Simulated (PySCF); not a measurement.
Predicted microwave data (PBE0/pcSseg-1 in PySCF (dipole) on a GFN2-xTB geometry, gas phase) for one isomer of C8H9NO:

```
Rotational constants : A = 4679, B = 721.7, C = 634.3 MHz
Dipole components    : |μa| = 0.98 D, |μb| = 0.04 D, |μc| = 0.96 D
Inertial defect      : -11.56 u·Å²
κ                    : -0.96
```

Problem. Which candidate fits, each taken in the one conformer that was computed?
A. `[H]/[N:9]=[CH:8]/[c:7]1[cH:6][cH:5][cH:4][c:3]([O:2][CH3:1])[cH:10]1` with C1–O2–C3–C4 180°, C6–C7–C8–N9 180°
B. `[CH2:1]=[N:2][c:3]1[cH:4][cH:5][c:6]([O:7][CH3:8])[cH:9][cH:10]1` with C1–N2–C3–C4 41°, C5–C6–O7–C8 180°
C. `[CH2:1]=[C:2]([CH3:3])[c:4]1[cH:5][cH:6][n+:7]([O-:8])[cH:9][cH:10]1` with C1–C2–C4–C5 -153°
D. `[NH2:1][C:2](=[O:3])[CH:4]1[CH:5]=[CH:6][CH:7]=[CH:8][CH:9]=[CH:10]1` with H–N1–C2–O3 -1° and -178°, N1–C2–C4–C5 -72°, C2–C4–C5–C6 167°, C5–C6–C7–C8 35°, C7–C8–C9–C10 -34°, C2–C4–C10–C9 -168°
E. `[CH3:1][C:2]#[C:3][C:4]#[C:5][C@@H:6]([CH3:7])[NH:8][CH:9]=[O:10]` with C5–C6–N8–C9 127°, C6–N8–C9–O10 0°

Solution. B. It is C=Nc1ccc(OC)cc1, a near-prolate asymmetric top, point group C1. The candidates at the same level (rigid rotor, commonest isotopes):

| SMILES | A (MHz) | B (MHz) | C (MHz) | μa (D) | μb (D) | μc (D) | Δ (u·Å²) | point group | rotor |
| --- | --- | --- | --- | --- | --- | --- | --- | --- | --- |
| [H]/N=C/c1cccc(OC)c1 | 1941 | 1113 | 710.6 | 0.85 | 0.05 | 0.00 | -3.21 | Cs | asymmetric top |
| NC(=O)C1C=CC=CC=C1 | 2788 | 977.5 | 799.9 | 0.97 | 3.02 | 1.46 | -66.49 | C1 | asymmetric top |
| CC#CC#C[C@@H](C)NC=O | 3431 | 430.0 | 398.9 | 3.05 | 1.28 | 2.82 | -55.76 | C1 | near-prolate asymmetric top |
| C=C(C)c1cc[n+]([O-])cc1 | 3710 | 818.1 | 685.7 | 4.18 | 0.20 | 0.09 | -16.97 | – | near-prolate asymmetric top |
| C=Nc1ccc(OC)cc1 | 4679 | 721.7 | 634.3 | 0.98 | 0.04 | 0.96 | -11.56 | C1 | near-prolate asymmetric top |

`[H]/N=C/c1cccc(OC)c1` has A 59 % too low; `CC#CC#C[C@@H](C)NC=O` has B 40 % too low; `NC(=O)C1C=CC=CC=C1` has A 40 % too low; `C=C(C)c1cc[n+]([O-])cc1` has A 21 % too low. No structure here is proved a minimum.

Run times: 5 timed runs behind this (PBE0/pcSseg-1 NMR shielding; inputs of 19 atoms) took 28 s to 2 min of wall time each (median 43 s), on one thread of various AMD EPYC, Arm Neoverse and Intel Xeon processors. The hosts were shared, so the times are rough.
